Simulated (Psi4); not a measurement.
C5H10O (SMILES C/C=C/OCC), singlet, geometry from GFN2-xTB.

Here is a job for Psi4.
```
memory 2 GB

molecule {
0 1
C     3.08209129    0.34464177   -0.38387682
C     1.77262647    0.24013041    0.32410034
C     0.61545133    0.05411677   -0.29327562
O    -0.56415464   -0.03849152    0.38421113
C    -1.71572945   -0.23223465   -0.41081023
C    -2.92175667   -0.32487558    0.50967573
H     3.55119775    1.30610067   -0.17525425
H     3.76255315   -0.43472770   -0.04106636
H     2.95136673    0.24595399   -1.45876565
H     1.78845809    0.32292208    1.40033153
H     0.55312489   -0.03440983   -1.37379095
H    -1.61507128   -1.15643703   -0.99954492
H    -1.83526927    0.60878260   -1.11037603
H    -3.01582482    0.58982199    1.08835675
H    -3.82479250   -0.47361036   -0.07558982
H    -2.79860336   -1.15713667    1.19713027
}

set {
  basis def2-svpd
}

energy('cam-b3lyp')
print_variables()
```

Predict the number of basis functions from CAM-B3LYP/def2-SVPD (Psi4).

203

Predict the dipole moment from CAM-B3LYP/def2-SVPD.

1.36 D

What total energy does CAM-B3LYP/def2-SVPD give?

-271.4175 Eh

What is the computed nuclear repulsion energy (CAM-B3LYP/def2-SVPD)?

231.9728 Eh

Roughly what does it cost on one core?

roughly 40 core-seconds.
